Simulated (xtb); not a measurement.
The xtb input:
```
$ xtb mol.xyz --gfn 0 --chrg 1 --uhf 1 --json

# file mol.xyz
5

Cl    -0.79809750     1.51930940    -0.07372434
C      0.00488595     0.00306855     0.36216780
Cl    -0.91853468    -1.45078845    -0.04693467
Cl     1.71373432    -0.07034090    -0.09414240
H      0.01994780     0.01252794     1.47861697
```

Q: What does this run give for the total energy, partial charges in atom order?

A: 
```yaml
total_energy: -13.6582 Eh
partial_charges_in_atom_order: Cl1 0.15, C2 0.34, Cl3 0.15, Cl4 0.15, H5 0.20
```
